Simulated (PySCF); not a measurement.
C$_{3}$H$_{7}$ (SMILES [CH2-]CC), charge -1, singlet, at a GFN2-xTB geometry (in this run its highest filled SCF level lies above zero, so its values depend strongly on the basis, on diffuse functions most of all); CCSD/3-21G (PySCF).

This input is right and runs as meant.

PySCF was given this input:
```python
from pyscf import gto, scf, cc

mol = gto.Mole()
mol.atom = '''
    C     0.00186015    0.10449024    0.56640373
    C    -0.00172720    1.41771511   -0.19203030
    C     0.00006446   -1.22825686   -0.25191409
    H    -0.88084995    0.06118922    1.22991746
    H     0.88915671    0.06252487    1.22385812
    H     0.00293214   -2.12288703    0.38856881
    H     0.88547984    1.38891864   -0.89834554
    H    -0.89370483    1.38757606   -0.89225478
    H    -0.88482823   -1.27117245   -0.89022816
    H     0.88062988   -1.26984023   -0.89627193
'''
mol.basis = '3-21g'
mol.charge = -1
mol.verbose = 4
mol.build()

mf = scf.RHF(mol)
mf.kernel()

mycc = cc.CCSD(mf)
mycc.kernel()
print('E(CCSD) = %.10f' % mycc.e_tot)
mf.analyze()
```

It converges to -117.20572 Eh.

Edit:
```diff
 mol.charge = -1
+mol.max_memory = 4
 mol.build()
```

**Question.** What happens when this is run?

**Answer.** max_memory was typed in GB, but PySCF reads MB. The program accepts it and gives the same energy as the correct input, -117.20572 Eh, so here the slip does no harm.

Edit:
```diff
-    H     0.88547984    1.38891864   -0.89834554
+H     0,88547984    1.38891864   -0.89834554
```

**Question.** What does the program do after this edit?

**Answer.** A coordinate of atom 7 has a decimal comma. The run ends without an error, but with the wrong result: -117.00600 Eh against -117.20572 Eh for the correct input (125.3 kcal/mol). Signs: nuclear repulsion 68.34 Eh in place of 74.93 Eh.

Edit:
```diff
 mycc = cc.CCSD(mf)
+mycc.max_cycle = 3
 mycc.kernel()
```

**Question.** What does the program do after this edit?

**Answer.** mycc.max_cycle is too small. The run doesn't converge: `CCSD not converged`.

Edit:
```diff
 mol.charge = -1
+mol.spin = 2
 mol.build()
-mf = scf.RHF(mol)
+mf = scf.UHF(mol)
 mf.kernel()
```

**Question.** What does the program do after this edit?

**Answer.** The spin was typed as 2, another state of the same parity. The run ends without an error, but with the wrong result: -117.02442 Eh against -117.20572 Eh for the correct input (113.8 kcal/mol). Signs: electrons (alpha, beta) 14, 12 in place of 13, 13; <S^2> 2.01 in place of 0.00.
